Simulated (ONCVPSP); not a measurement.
# What one change does to a pseudopotential (Np, ONCV)

ONCVPSP 4.0.1 input, shortened (lines: element, Z, core and valence counts, functional; n l f; lmax; l rc ep ncon nbas qcut; lloc lpopt rc5 dvloc0; l nproj debl; icmod fcfact rcfact), PBE, non-relativistic:

```
  Np 93.00   13    4        4      upf
    1    0    2.00
    2    0    2.00
    2    1    6.00
    3    0    2.00
    3    1    6.00
    3    2   10.00
    4    0    2.00
    4    1    6.00
    4    2   10.00
    4    3   14.00
    5    0    2.00
    5    1    6.00
    5    2   10.00
    5    3    5.00
    6    0    2.00
    6    1    6.00
    7    0    2.00
    3
    0    3.10    0.00    4    7    4.30
    1    2.00    0.00    3    7    4.80
    2    2.85    0.12    4    8    3.20
    3    1.05    0.00    4    9   12.40
    3    5    1.05    0.00
    0    2    3.90
    1    1    2.00
    2    2    3.80
    3    0    2.60
    3    5.75    1.35
```

In the d channel the program set the typed energies aside and used 0.050, 3.850 Ha.

All-electron outer shells of the reference configuration (PBE, non-relativistic, ld1.x):

| shell | level (eV) | outermost node (bohr) | outermost maximum (bohr) |
| --- | --- | --- | --- |
| 6s | -34.21 | 0.87 | 1.54 |
| 6p | -20.57 | 0.92 | 1.68 |
| 5f | -7.21 | 0.42 | 0.97 |
| 7s | -3.19 | 2.02 | 4.23 |

Change: p: nproj 2.

Cutoffs: the cutoffs (Ha) at which the residual kinetic energy of the hardest occupied pseudo-wave falls to 1 and 0.1 mHa per electron; they do not see the model core or the augmentation charge, which bear on the density cutoff. Errors are all-electron minus pseudo energies relative to the spin-unpolarised reference configuration.

**Question.** How do hardness, ghosts and transferability respond?

**Answer.** The potential gets neither clearly harder nor softer (67 Ha and 81 Ha → 67 Ha and 81 Ha); both files keep a bound ghost (p, s); of the 4 tests that both files solve, the error grows in 3 and shrinks in 0 by more than 15 % and 0.3 meV (median size 64.2 → 115.8 meV); the range in which the p phases agree widens (upper end 1.3 → 3.4).

| quantity | base | changed |
| --- | --- | --- |
| cutoff, loose | 67 Ha | 67 Ha |
| cutoff, tight | 81 Ha | 81 Ha |
| bound ghosts | s, p | s, p |
| GHOST(+) flags under 300 eV | s at 27.3 eV, d at 55.2 eV | s at 27.3 eV, d at 55.2 eV |
| error for 5f4 6s2 6p6 6d1 7s2, meV [ΔE 5.91 eV] | -49 | -65 |
| error for 5f4 6s2 6p6 6d1 7s1, meV [ΔE 11.57 eV] | -75 | -91 |
| error for 5f4 6s2 6p6 6d1 7s0, meV [ΔE 21.95 eV] | -122 | -140 |
| error for 5f3 6s2 6p6 7s0, meV [ΔE 82.14 eV] | -54 | -198 |
| s: phases at 3.15 bohr within 0.05 rad from the reference energy up to (Ha; the scan ends near 5) | 0.9 | 0.9 |
| p: phases at 2.03 bohr within 0.05 rad from the reference energy up to (Ha; the scan ends near 5) | 1.3 | 3.4 |
| d: phases at 2.89 bohr within 0.05 rad from the reference energy up to (Ha; the scan ends near 5) | 1.4 | 1.4 |
| f: phases at 1.07 bohr within 0.05 rad from the reference energy up to (Ha; the scan ends near 5) | to the end of the scan | to the end of the scan |
| rms error of d²Exc/dni dnj with the model core, mHa | 2.29 | 2.29 |

 A true bound ghost makes a file unfit for plane-wave use even where its test errors are small: the radial tests pick states by their node count and pass the ghost by.

The phases are scanned on a grid, which can step over a narrow ghost, so a range of agreement may be shorter than given.

Time and hardware: of two timed runs behind this, the shorter took 8.1 s of wall time and the longer 8.8 s, on one thread (processor not recorded).
